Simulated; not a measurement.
Two isomers of C3H8OSi: A = `OC1([SiH3])CC1`, B = `CC(C)[Si]O`.

Calculated with an electronic-structure code (gas phase, PBE0-D4/def2-TZVP geometries, no zero-point term in ΔE). CBS: MP2 limit from def2 TZ/QZ plus the TZ coupled-cluster correction, frozen cores. Functionals use def2-TZVPP. One conformer a species, not always the lowest.

**Question.** Which is lower in electronic energy at CCSD(T)/CBS, and by how much? (An estimate is asked.)

**Answer.** Computed: B, by 152.4 kJ/mol.

**Question.** Give E(B) − E(A) in kJ/mol with HF/def2-TZVPP, r2SCAN-D4, PBE0-D4, ωB97M-V, MP2/def2-TZVPP, CCSD(T)/def2-TZVPP, B2PLYP. (Estimate.)

**Answer.** The program gave: HF/def2-TZVPP -137.5, r2SCAN-D4 -133.7, PBE0-D4 -135.5, ωB97M-V -151.8, MP2/def2-TZVPP -144.9, CCSD(T)/def2-TZVPP -151.0, B2PLYP -150.2. None reverses the order clearly.

Largest T1 diagnostic: 0.013.

From PBE to PBE0 (25 % exact exchange), in def2-TZVPP and without D4, E(B) − E(A) moves by +5.1 kJ/mol. In def2-TZVPP, CCSD(T) changes the Hartree–Fock value by −13.5 kJ/mol (the triples alone add −0.1 kJ/mol) and MP2 changes it by −7.4 kJ/mol.

Wall-clock times of runs on species here (13 atoms): PBE0-D4/def2-TZVPP single point (2 runs), 2.2 to 2.6 s each; PBE0-D4/def2-TZVP vibrational analysis, 2.5 min. They ran on 4 threads of Arm Neoverse V2 or Intel Xeon Platinum 8488C. The hosts were shared with other jobs. The program was a development build.
